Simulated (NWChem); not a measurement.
|  | SMILES | formula | geometry optimised at |
|---|---|---|---|
| A | [SiH3]C#C | C2H4Si | PBE0/def2-SVP |
| B | [CH3][Al]([O][SiH3])[O][SiH3] | CH9AlO2Si2 | B3LYP/6-31G* (spherical d) |
| C | [CH3][Ga]([CH3])[CH3] | C3H9Ga | PBE0/def2-SVP |
| D | N[Si]F | SiNH2F, singlet | PBE0/def2-SVP |

Q: Rank by dipole moment, lowest first, as NWChem gives it at PBE/def2-SVP. Flexible species stand in one conformer each, which need not be the lowest.

A: C (0.00 D), A (0.38 D), B (1.09 D), D (2.56 D)
